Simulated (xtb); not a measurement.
The xtb input:
```
$ xtb mol.xyz --gfn 1 --chrg -1 --uhf 1 --json

# file mol.xyz
14

B      1.25460000     0.28220000     0.81690000
H      1.84900000    -0.72330000     1.06550000
H      1.76290000     0.91750000    -0.05490000
H      1.03460000     0.93010000     1.79660000
C     -0.10710000    -1.14110000    -0.83750000
N     -0.21740000    -0.18940000     0.25800000
C     -1.03850000     0.95350000    -0.11320000
H     -1.08970000    -1.47870000    -1.18160000
H      0.41760000    -0.66330000    -1.66360000
H      0.47850000    -1.99910000    -0.51580000
H     -0.63880000    -0.65320000     1.05850000
H     -2.04080000     0.64840000    -0.42920000
H     -0.55050000     1.48220000    -0.93080000
H     -1.11440000     1.63410000     0.73130000
```

Task: Predict the Mulliken charges in atom order from GFN1-xTB in xtb.

Result: B1 0.01, H2 -0.17, H3 -0.15, H4 -0.17, C5 0.08, N6 -0.15, C7 0.08, H8 -0.14, H9 -0.09, H10 -0.12, H11 0.16, H12 -0.14, H13 -0.09, H14 -0.12

The extra electron is not bound here: it is smeared over near-degenerate levels about 2.1 eV above zero, and only the small basis holds it on the molecule. The charges show where the basis puts it, not a stable anion.

Task: Estimate the total energy that GFN1-xTB returns for this input.

Result: -28.443156 Ry
